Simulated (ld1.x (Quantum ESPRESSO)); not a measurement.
PBE RRKJ dataset for At, scalar-relativistic all-electron reference.

The input file (ld1.x (Quantum ESPRESSO) 7.5):

```
&input
   title='At', zed=85., rel=1, dft='PBE', iswitch=3,
   config='[Xe] 4f14 5d10 6s2 6p5',
   nld=3, rlderiv=1.75, eminld=-5.0, emaxld=5.0, deld=0.02
 /
 &inputp
   pseudotype=2, tm=.false., rho0=0.001, lloc=2,
   nlcc=.true., rcore=1.05,
   file_pseudopw='At.UPF', file_wfcaegen='ae.wfc', file_wfcncgen='nc.wfc', file_beta='beta', file_chi='chi'
 /
3
6S  1  0   2.00   0.00  1.45  1.45  0.0
6P  2  1   5.00   0.00  1.60  1.60  0.0
5D  3  2  10.00   0.00  1.55  1.55  0.0
 &test
   configts(1)='5d10 6s2 6p5'
 /
```

Command:

```bash
ld1.x < At.in > At.out
```

Output (shortened: banner, matrices, multipoles, cross overlaps and the repeated all-electron block are left out):

```
[... start of the log left out ...]
     s(3P/3P) =  1.000000  <r> =   0.1685  <r2> =    0.0329  r(max) =   0.1545
     s(4S/4S) =  1.000000  <r> =   0.3632  <r2> =    0.1488  r(max) =   0.3438
     s(4P/4P) =  1.000000  <r> =   0.3884  <r2> =    0.1713  r(max) =   0.3614
     s(3D/3D) =  1.000000  <r> =   0.1528  <r2> =    0.0273  r(max) =   0.1265
     s(5S/5S) =  1.000000  <r> =   0.7885  <r2> =    0.6956  r(max) =   0.7370
     s(5P/5P) =  1.000000  <r> =   0.8950  <r2> =    0.9011  r(max) =   0.8248
     s(4D/4D) =  1.000000  <r> =   0.4064  <r2> =    0.1903  r(max) =   0.3706
     s(4F/4F) =  1.000000  <r> =   0.4177  <r2> =    0.2071  r(max) =   0.3270
     s(5D/5D) =  1.000000  <r> =   1.1226  <r2> =    1.4476  r(max) =   0.9703
     s(6S/6S) =  1.000000  <r> =   1.9533  <r2> =    4.3023  r(max) =   1.7029
     s(6P/6P) =  1.000000  <r> =   2.6349  <r2> =    7.9908  r(max) =   2.1866

     ------------------------ End of All-electron run ------------------------

     --------------------- Generating NC pseudopotential ---------------------

      Generating local pot.: lloc=2, matching radius rcloc =   1.5500

      Computing core charge for nlcc:

       r > 1.06 : true rho core
       r < 1.06 : rho core = a sin(br)/r    a=  16.51  b=   2.49

      Integrated core pseudo-charge :   9.39
     Message from routine compute phi:
     negative determinant

      ld=   0.722721 f2ae  2.904954 faenor  0.209964
           0        1286        1285   100.21809323022492

 %%%%%%%%%%%%%%%%%%%%%%%%%%%%%%%%%%%%%%%%%%%%%%%%%%%%%%%%%%%%%%%%%%%%%%%%%%%%%%
     Error in routine compute_chi (1):
     n is too large
 %%%%%%%%%%%%%%%%%%%%%%%%%%%%%%%%%%%%%%%%%%%%%%%%%%%%%%%%%%%%%%%%%%%%%%%%%%%%%%

     stopping ...
```

The run stopped because the Bessel-function wave could not be built (negative determinant in compute_phi), and the routine for χ then failed on it.

The run took about 0.72 s on one core of a shared server CPU.
